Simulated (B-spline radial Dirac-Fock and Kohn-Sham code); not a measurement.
## Form factor and incoherent scattering function of Np⁸⁴⁺

System: Np⁸⁴⁺ in the configuration [He] 2s2 2p5.

The run's input, task.json:

```json
{"items": [{
  "Z": 93,
  "q": 84,
  "cfg": [[1, 0, 2], [2, 0, 2], [2, 1, 5]],
  "A": 237,
  "rrms": 5.7436,
  "do": ["scatter"],
  "s": [0.0, 0.08, 0.1, 0.13, 0.16, 0.19, 0.24, 0.3, 0.36, 0.45, 0.55, 0.68, 0.84, 1.03, 1.27, 1.56, 1.93, 2.37, 2.92, 3.6, 4.43, 5.46, 6.73],
  "pz": [0, 0.1, 0.14, 0.18, 0.25, 0.34, 0.45, 0.61, 0.83, 1.1, 1.5, 2.1, 2.8, 3.8, 5.1, 6.9, 9.3, 13.0, 17.0, 23.0, 31.0],
  "hv_scatter": [2000, 5000, 10000, 17479.3, 20000, 100000, 200000, 500000]
}]}
```

Launch: `python xray_run.py task.json out`

Calculated with an atomic code on a B-spline grid, using configuration-average Dirac-Fock orbitals. f₀ is the Fourier transform of the spherical electron density, S the Waller-Hartree incoherent function, and s = sin θ/λ.

```tsv
s (Å⁻¹)	f₀	S
0	9.000	0.000
0.08	8.999	0.001
0.1	8.998	0.002
0.13	8.997	0.004
0.16	8.996	0.005
0.19	8.994	0.008
0.24	8.990	0.012
0.3	8.984	0.019
0.36	8.978	0.028
0.45	8.965	0.043
0.55	8.948	0.064
0.68	8.920	0.098
0.84	8.879	0.149
1.03	8.819	0.223
1.27	8.726	0.335
1.56	8.592	0.498
1.93	8.386	0.744
2.37	8.097	1.084
2.92	7.680	1.565
3.6	7.104	2.209
4.43	6.353	3.015
5.46	5.422	3.964
6.73	4.378	4.967
```

f₀ starts at the number of electrons, 9, and has fallen to half at s ≈ 6.58 Å⁻¹. The sum of ⟨r²⟩ over the electrons is 0.02355 bohr².
